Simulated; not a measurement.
Reactions of `N[SiH2]C=S`.

Computed with an electronic-structure code on PBE0-D4/def2-TZVP structures; ΔE is electronic, products minus reactants. CBS: MP2 limit from def2 TZ/QZ plus the TZ coupled-cluster correction, frozen cores. This one scheme is used for every species. def2 core potentials past Kr. For Br, Ge, Se, Sn outer-core shells are correlated without core-valence functions, which leaves a few kJ/mol of doubt a bond. Scalar relativity is left out up to krypton. Each species was taken in one conformer, which may not be the lowest.

| reaction | CCSD(T)/CBS(def2) (kJ/mol) |
| --- | --- |
| `N[SiH2]C=S` → `CS[Si]N` | -93 |
| `N[SiH2]C=S` + HBr → `S=C[SiH2]Br` + NH₃ | ? |
| `N[SiH2]C=S` + `C=N` → `C=N[SiH2]N` + `C=S` | -41 |
| `N[SiH2]C=S` → `C=S` + `N[SiH]` | ? |
| `N[SiH2]C=S` + H₂Se → `S=C[SiH2][SeH]` + NH₃ | -14 |
| `N[SiH2]C=S` + H₂O → `O[SiH2]C=S` + NH₃ | -46 |
| `N[SiH2]C=S` → `C1N[SiH2]S1` | -53 |
| `N[SiH2]C=S` + `C[O][SnH3]` → `N[SiH2][O][SnH3]` + `CC=S` | ? |
| `N[SiH2]C=S` + `[NH2][GeH2][NH2]` → `N[SiH2][NH][GeH2][NH2]` + `C=S` | -71 |
| `N[SiH2]C=S` + `[CH3][Al]([Br])[Br]` → `S=C[SiH2]Br` + `[CH3][Al]([NH2])[Br]` | 25 |

Problem. Fill in the missing values. (Best estimate.)

Solution. The calculation gave: `N[SiH2]C=S` + HBr → `S=C[SiH2]Br` + NH₃: -46.0 kJ/mol; `N[SiH2]C=S` → `C=S` + `N[SiH]`: +161.5 kJ/mol; `N[SiH2]C=S` + `C[O][SnH3]` → `N[SiH2][O][SnH3]` + `CC=S`: -209.1 kJ/mol.

Largest T1 diagnostic: 0.016, for `C=S`.

Wall times of runs on species here (2 to 14 atoms): PBE0-D4/def2-TZVP relaxation (21 runs), 0.8 s to 2.6 min each on 2 to 4 threads, plus one NVIDIA H100 GPU for one of the runs; PBE0-D4/def2-TZVP vibrational analysis (18 runs), 0.8 s to 3 min each on 2 to 4 threads. They ran on various AMD EPYC, Arm Neoverse and Intel Xeon processors (where recorded). Some hosts and some GPUs were shared with other jobs. The program was a development build.
